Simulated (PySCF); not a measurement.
A structure optimised at PBE0-D3(BJ)/def2-SVP (Å):
```
atom  x, y, z in Å
N1     2.9898   -0.2295    0.6209
C2     1.8491   -0.1755    0.4348
C3     0.4440   -0.1155    0.2074
N4    -0.4680   -0.9437    0.6102
C5    -1.5941   -0.3743    0.0940
N6    -1.3844    0.7253   -0.5773
O7    -0.0386    0.9037   -0.5071
H8    -2.5952   -0.7852    0.2184
```

Neutral, closed shell.

Q: Read off the bonds between heavy atoms and their formal orders.

A: N1–C2 1.16 Å (triple); C2–C3 1.42 Å (single); C3–N4 1.30 Å (aromatic); N4–C5 1.36 Å (aromatic); C5–N6 1.31 Å (aromatic); N6–O7 1.36 Å (aromatic); C3–O7 1.33 Å (aromatic). Bonds to hydrogen (Å): C5–H8 1.09.

Q: Give the structure as a SMILES string.

A: `N#Cc1ncno1`, C3HN3O. Among its features: nitrile, pyridine-type ring nitrogen and aromatic ring with oxygen.

Q: What is the point group of this geometry?

A: Cs (tolerance 0.08 Å).

Q: Which rings does it hold (smallest set)?

A: C3–N4–C5–N6–O7 (5 members, 0.00 Å rms from planarity).

Q: Describe the place of each heavy atom.

A: N1: nitrile nitrogen; C2: nitrile carbon; C3: substituted aromatic carbon; N4: pyridine-type nitrogen; C5: aromatic CH next to a ring nitrogen; N6: pyridine-type nitrogen; O7: ring oxygen.

Q: What is the arrangement about C2?

A: It has 2 neighbours (N1, C3) and is linear (angle 179.7°).

Q: What is the arrangement about N4?

A: It has 2 neighbours (C3, C5) and is bent (angle 101.3°).

All values are computed, not measured.

Run time: the PBE0-D3(BJ)/def2-SVP geometry optimisation behind this (8 atoms in its input) took 18 s on one thread of Arm Neoverse V2, with a peak memory of 0.41 GiB. The host was shared, so the time is rough.
